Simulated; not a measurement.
Process, species as SMILES: B[NH-] → [BH-]N

Wanted: isomerisation energy (electronic), in kcal/mol. Conventions: six Cartesian d functions in 6-31G* and its kin unless marked 5d; non-relativistic; no spin-orbit coupling; no dispersion term unless named. Ab initio and DFT rows: single points at B3LYP-D3(BJ) geometries. Sets without +, aug- or the D of def2-TZVPD hold no diffuse functions, which anions need.

```
species  coefficient  E at B3LYP/6-31G*, Eh  E at wB97M-V/def2-TZVPD, Eh
-------  -----------  ------------------------------  ------------------------------------
B[NH-]            -1                       -81.40108                             -81.40876
[BH-]N            +1                       -81.29978                             -81.34109
```

 1 Eh = 627.5095 kcal/mol.

Problem. Work the quantity out at each level.

Solution. 
- B3LYP/6-31G*: the sum of coefficient times E is 0.10130 Eh, or 63.57 kcal/mol. Result: 63.6 kcal/mol.
- wB97M-V/def2-TZVPD: the sum of coefficient times E is 0.06767 Eh, or 42.46 kcal/mol. Result: 42.5 kcal/mol.
